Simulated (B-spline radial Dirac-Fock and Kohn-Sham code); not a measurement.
**How the binding energies of Bk²⁹⁺ add up**

System: the Bk²⁹⁺ ion, configuration [Xe] 4f14; nuclear rms radius 5.8153 fm (A = 247).

Calculated with a B-spline atomic structure program, using multi-electron Dirac-Fock with separately optimised hole states, Breit and Lamb-shift corrections added in first order. The model has no electron correlation. Energies are counted from the vacuum level.

All terms are in eV, carry their sign (relaxation lowers the binding energy) and add up to the binding energy; ⟨r⟩ is the mean radius of the orbital in the initial state.

```
subshell  −ε (Koopmans)  relaxation    Gaunt  retardation      QED  binding energy  ⟨r⟩ (bohr)
      1s       133376.8      -94.56  -641.76        62.62  -309.88        132393.2       0.013
      2s        26286.8      -50.85   -80.62         6.43   -53.13         26108.6       0.052
   2p1/2        25398.9      -57.01  -134.70        12.20    -5.59         25213.8       0.042
   2p3/2        20396.3      -49.90   -82.92        20.31    -7.26         20276.6       0.053
      3s         7432.6      -23.80   -16.71         1.40   -12.50          7381.0       0.136
   3p1/2         7028.6      -25.46   -27.54         2.05    -1.70          6976.0       0.127
   3p3/2         5846.1      -21.76   -16.54         4.26    -2.00          5810.1       0.146
   3d3/2         5219.1      -25.44   -12.49         1.28     0.83          5183.3       0.126
   3d5/2         4988.2      -24.24    -8.92         1.40     0.27          4956.7       0.132
      4s         2568.5       -6.47    -4.33         0.39    -3.42          2554.7       0.292
   4p1/2         2381.4       -6.69    -7.03         0.53    -0.39          2367.8       0.289
   4p3/2         2057.1       -5.14    -3.95         1.12    -0.49          2048.7       0.325
   4d3/2         1760.5       -5.59    -2.52         0.25     0.25          1752.9       0.319
   4d5/2         1701.1       -5.15    -1.63         0.28     0.11          1694.8       0.329
   4f5/2         1314.6       -6.09    -0.44        -0.03     0.25          1308.2       0.311
   4f7/2         1298.4       -5.84    -0.03        -0.02     0.19          1292.7       0.316
      5s         1138.4       -0.77    -1.36         0.13    -1.03          1135.4       0.571
   5p1/2         1051.8       -0.81    -2.06         0.15    -0.10          1049.0       0.583
   5p3/2          954.4       -0.59    -1.19         0.35    -0.14           952.8       0.639
```

For the deepest level, K (1s), the Breit terms make up -0.437 % of the binding energy, QED -0.234 % and orbital relaxation -0.071 %.

Spin-orbit splittings: 2p 4937.2 eV, 3p 1165.9 eV, 3d 226.6 eV, 4p 319.2 eV, 4d 58.18 eV, 4f 15.57 eV, 5p 96.19 eV.

Going to the tabulated ground configuration of the next ion removes an electron from O3 (5p3/2), computed at 952.8 eV. NIST lists 960 ± 50 eV as the ionisation energy of this species (theoretical), +7.22 eV from the computed value, within the stated uncertainty.
